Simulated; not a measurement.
Stepwise reaction of `[CH3][Ge]([SH])([Cl])[Cl]` with hydrogen, as a gas-phase model of exchange steps in deposition or etching. ΔE in kJ/mol; ΔG adds harmonic PBE0-D4 terms to CCSD(T)/CBS, at 1 bar.

Isolated molecules relaxed with PBE0-D4/def2-TZVP; ΔE leaves out vibrations. CCSD(T)/CBS is the MP2 limit (def2-TZVPP, def2-QZVPP) plus CCSD(T) − MP2 in def2-TZVPP, frozen cores. This one scheme is used for every species. DFT in def2-TZVPP. B3LYP here is the variant with VWN-RPA as its local correlation; programs differ in this. For Ge outer-core shells are correlated without core-valence functions, which leaves a few kJ/mol of doubt a bond. Scalar relativity is left out up to krypton. One conformer a species, not always the lowest.

| step | reaction | PBE-D4 | B3LYP-D4 | ωB97M-V | CCSD(T)/CBS | ΔG(600 K) |
| --- | --- | --- | --- | --- | --- | --- |
| 1 | `[CH3][Ge]([SH])([Cl])[Cl]` + H₂ → `[CH3][GeH]([SH])[Cl]` + HCl | 60.9 | 61.3 | 59.1 | 57.5 | 50.8 |

(1) Give the row of step 2, `[CH3][GeH]([SH])[Cl]` + H₂ → `[CH3][GeH2][SH]` + HCl. (An estimate is asked.)

(2) By hand: ΔE of the 2 steps together at CCSD(T)/CBS.

Answers

(1) Computed: 
```csv
step,reaction,PBE-D4,B3LYP-D4,ωB97M-V,CCSD(T)/CBS,ΔG(600 K)
2,`[CH3][GeH]([SH])[Cl]` + H₂ → `[CH3][GeH2][SH]` + HCl,68.3,68.4,66.8,65.3,55.5
```

(2) (57.5) + (65.3) = 122.8 kJ/mol, or 61.4 kJ/mol a step.

In ΔE each step is higher than the one before. All are uphill at CCSD(T)/CBS. ΔG lies between 50.8 and 55.5 kJ/mol a step. PBE-D4 differs from CCSD(T)/CBS by 3.0 to 3.4 kJ/mol a step. Isolated molecules leave out the surface, adducts and barriers. Largest T1 diagnostic: 0.010.

Wall times of runs on species here (2 to 9 atoms): CCSD(T)/def2-QZVPP single point (3 runs), 0.15 to 18 s each on 2 threads, plus one NVIDIA H100 GPU for one of the runs; PBE0-D4/def2-TZVP vibrational analysis (5 runs), 0.15 s to 1.7 min each on 2 to 4 threads, plus one NVIDIA H100 GPU for one of the runs. They ran on AMD EPYC 7R13 or Intel Xeon 6975P-C (where recorded). Some hosts and some GPUs were shared, and the program was a development build.
